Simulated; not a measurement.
Q: The mean radii <r> (bohr) of the occupied orbitals of an atom or ion are listed with their occupations. Calculated with a radial shooting solver on a logarithmic mesh with Libxc functionals: Dirac Kohn-Sham, PBE, spin-unpolarised, spherical densities, finite nucleus; Fermi nuclear charge, rms radius of each element as measured or else 0.836 A^(1/3) + 0.57 fm.

| orbital | occ. | <r> |
|---|---|---|
| 1s1/2 | 2 | 0.008990 |
| 2s1/2 | 2 | 0.03680 |
| 2p1/2 | 2 | 0.02801 |
| 2p3/2 | 4 | 0.04237 |
| 3s1/2 | 2 | 0.09839 |
| 3p1/2 | 2 | 0.09029 |
| 3p3/2 | 4 | 0.1159 |
| 3d3/2 | 4 | 0.09851 |
| 3d5/2 | 6 | 0.1053 |
| 4s1/2 | 2 | 0.2113 |
| 4p1/2 | 2 | 0.2060 |
| 4p3/2 | 4 | 0.2522 |
| 4d3/2 | 4 | 0.2430 |
| 4d5/2 | 6 | 0.2548 |
| 4f5/2 | 6 | 0.2337 |
| 4f7/2 | 8 | 0.2392 |
| 5s1/2 | 2 | 0.4150 |
| 5p1/2 | 2 | 0.4191 |
| 5p3/2 | 4 | 0.5071 |
| 5d3/2 | 4 | 0.5307 |
| 5d5/2 | 6 | 0.5555 |
| 6s1/2 | 2 | 0.8249 |
| 6p1/2 | 2 | 0.8671 |
| 5f5/2 | 6 | 0.6199 |
| 5f7/2 | 8 | 0.6343 |
| 6p3/2 | 4 | 1.079 |
| 6d3/2 | 4 | 1.299 |
| 6d5/2 | 6 | 1.382 |
| 7s1/2 | 1 | 1.851 |
| 7p1/2 | 1.66667 | 2.122 |
| 7p3/2 | 3.33333 | 2.833 |
| 6f5/2 | 0.428571 | 16.73 |
| 6f7/2 | 0.571429 | 16.75 |

Name the element and its charge. Open shells, if any, are shared by 2j + 1.

A: Z = 117, tennessine, charge 0: Ts in [Rn] 5f14 6d10 7s1 7p5 6f1. The 1s radius gives Z: for a bare nucleus <r> = (2 gamma + 1)/(2Z) with gamma = sqrt(1 - (Z/c)^2), 0.008723 bohr for Z = 117, and screening makes it slightly larger (0.008990 here). The occupations add up to 117, and the charge is Z minus that.

Cost: the calculation behind this took 0.26 s of wall time on one thread (processor not recorded).
